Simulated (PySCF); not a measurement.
Isomers of C4H7BO, mass 82.059 u with the commonest isotopes. Level of theory: PySCF 2.14.0, PBE0-D3(BJ)/def2-SVP geometry optimisation, gas phase. One conformer each, none proved a minimum here; rigid rotors.

Question: Order these by dipole moment, largest first.
A. `[CH:1]#[C:2][B:3]([CH3:4])[O:5][CH3:6]` with C2–B3–O5–C6 0°
B. `[BH2:1][C:2](=[CH2:3])[O:4][CH:5]=[CH2:6]` with B1–C2–O4–C5 26°, C2–O4–C5–C6 -171°
C. `[CH:1]#[C:2][BH:3][CH2:4][O:5][CH3:6]` with C2–B3–C4–O5 178°, B3–C4–O5–C6 179°

Answer: C (1.92 D), A (1.41 D), B (0.73 D).

Question: Order these by rotational constant A, smallest first.
A. `[CH:1]#[C:2][B:3]([CH3:4])[O:5][CH3:6]` with C2–B3–O5–C6 0°
B. `[CH:1]#[C:2][BH:3][CH2:4][O:5][CH3:6]` with C2–B3–C4–O5 178°, B3–C4–O5–C6 179°
C. `[BH2:1][C:2](=[CH2:3])[O:4][CH:5]=[CH2:6]` with B1–C2–O4–C5 26°, C2–O4–C5–C6 -171°

Answer: A (3960 MHz), C (8821 MHz), B (20843 MHz).

Question: Order these by rotational constant B, largest first.
A. `[CH:1]#[C:2][BH:3][CH2:4][O:5][CH3:6]` with C2–B3–C4–O5 178°, B3–C4–O5–C6 179°
B. `[CH:1]#[C:2][B:3]([CH3:4])[O:5][CH3:6]` with C2–B3–O5–C6 0°
C. `[BH2:1][C:2](=[CH2:3])[O:4][CH:5]=[CH2:6]` with B1–C2–O4–C5 26°, C2–O4–C5–C6 -171°

Answer: B (3215 MHz), C (2243 MHz), A (1303 MHz).

```json
{"SMILES": "BC(=C)OC=C", "point group": "C1", "Ia (u·Å²)": "57.29", "Ib (u·Å²)": "225.34", "Ic (u·Å²)": "279.02", "κ": "-0.88", "μa (D)": "0.63", "μb (D)": "0.01", "μc (D)": "0.36"}
{"SMILES": "C#CB(C)OC", "point group": "–", "Ia (u·Å²)": "127.61", "Ib (u·Å²)": "157.19", "Ic (u·Å²)": "278.47", "κ": "0.31", "μa (D)": "0.30", "μb (D)": "1.37", "μc (D)": "0.02"}
{"SMILES": "C#CBCOC", "point group": "near Cs", "Ia (u·Å²)": "24.25", "Ib (u·Å²)": "387.72", "Ic (u·Å²)": "405.62", "κ": "-0.99", "μa (D)": "0.39", "μb (D)": "1.88", "μc (D)": "0.04"}
```

Timing: 3 timed runs behind this (PBE0-D3(BJ)/def2-SVP geometry optimisation; inputs of 13 atoms) took 25 to 50 s of wall time each, on one thread of Arm Neoverse V1 or Intel Xeon Platinum 8559C. The hosts were shared with other jobs, which can slow a run.
